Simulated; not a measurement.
CH6AlGaS, SMILES `[CH3][AlH][S][GaH2]`, one more setting.

```yaml
crystal:
  periodic: [false, false, false]
  atoms:
    - {symbol: C, position_ang: [0.251757, 2.182842, -0.847668]}
    - {symbol: Al, position_ang: [-0.200352, 0.350613, -0.378357]}
    - {symbol: S, position_ang: [0.913908, -0.608461, 1.243484]}
    - {symbol: Ga, position_ang: [-0.018582, -2.606755, 1.295585]}
    - {symbol: H, position_ang: [0.550105, 2.249780, -1.899130]}
    - {symbol: H, position_ang: [1.063412, 2.585253, -0.238146]}
    - {symbol: H, position_ang: [-0.618565, 2.836962, -0.729625]}
    - {symbol: H, position_ang: [-1.336942, -0.472554, -1.115447]}
    - {symbol: H, position_ang: [-1.167341, -2.944062, 0.292781]}
    - {symbol: H, position_ang: [0.562610, -3.573618, 2.376522]}
basis:
  gaussian: {orbitals: def2-mTZVPP, nuclear_model: gaussian}
hamiltonian: {xc: {name: RPBE}, dispersion: d4}
accuracy: high
```

```sh
$ dft run in.yaml --threads 4 --pin off --events-out ev --progress --plain --max-ram 10444MiB
```

It prints (some lines left out):

```
Functional definition: RPBE
2799 factors; integrals over basis functions are off by at most 1.7e-8 eV
mean field evaluation 1: about -70933.6971 eV, gradient 6.9e1 eV
mean field evaluation 2: about -70914.3256 eV, gradient 1.1e2 eV
mean field evaluation 4: about -70943.3836 eV, gradient 1.0e1 eV
mean field evaluation 8: about -70943.6831 eV, gradient 6.6e-1 eV
mean field evaluation 16: about -70943.6843 eV, gradient 4.3e-5 eV
mean field -70943.68433728 eV, -2607.1323120388 hartree, gradient 7.2e-8 eV, S^2 0.000000; 0 other end points of the search recorded, 0 dependent functions left out
reference -70943.68434191 eV, -2607.1323122088 hartree; 36, 36 occupied and 98, 98 virtual orbitals, 2799 factors
Total energy: -70944.39422267 eV, -2607.1583998457 hartree
```

Hardware: 4 threads of an AMD EPYC 9R14 on a shared host. Wall time 2.6 s, peak host memory 0.47 GiB.
